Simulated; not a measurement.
Results of a calculation; reference values are marked as such.
Species: Po70+. Configuration: [Ne] 3s2 3p2.

Code: a radial shooting solver on a logarithmic mesh with Libxc functionals. Model: Dirac Kohn-Sham, LB94 model potential, spin-unpolarised, spherical densities, finite nucleus; open shells fill j = l - 1/2 first; Fermi nuclear charge, rms radius 5.5628 fm.

Energy parts (hartree):
kinetic: 19818.1147
electron-nucleus: -37070.9465
Hartree: 1329.2133
(The LB94 potential has no energy functional, so no total or exchange-correlation energy is given.)

Orbitals (lengths in bohr, moments of r in powers of bohr; <r^-3> diverges for s and p1/2; r(max) is where P^2 peaks):
| orbital | occ. | eigenvalue (hartree) | r(max) | <r^-3> | <r^2> | <r^4> |
|---|---|---|---|---|---|---|
| 1s1/2 | 2 | -3661.183 | 0.009472 | - | 0.0003345 | 3.114e-07 |
| 2s1/2 | 2 | -841.2471 | 0.05515 | - | 0.004888 | 0.00004177 |
| 2p1/2 | 2 | -820.7502 | 0.04008 | - | 0.003412 | 0.00002424 |
| 2p3/2 | 4 | -727.7313 | 0.04794 | 26290 | 0.004525 | 0.00003959 |
| 3s1/2 | 2 | -341.0231 | 0.1487 | - | 0.02784 | 0.001144 |
| 3p1/2 | 2 | -333.6453 | 0.1372 | - | 0.02466 | 0.0009388 |
| 3p3/2 | 0 | -308.4978 | 0.1511 | 7639 | 0.02919 | 0.001292 |

The highest occupied level is 3p1/2 at -9079.0 eV. For comparison, the ionisation energy in NIST's Atomic Spectra Database is 9050 eV (theoretical). In exact Kohn-Sham theory the highest level is minus the ionisation energy; the functional's error, spin-orbit coupling or QED terms that a run lacks, the filling of open shells and the uncertainty of a tabulated value can all part the two. Summed over all electrons, <r^2> = 0.1404 bohr^2, which gives a Langevin (diamagnetic) susceptibility term of -0.111 x 10^-6 cm^3/mol.

Beside tabulated values, note that spin-unpolarised runs miss the spin-polarisation part of the exchange energy of open shells.

Run time: the run behind this needed 0.04 s of wall time on one thread (processor not recorded).
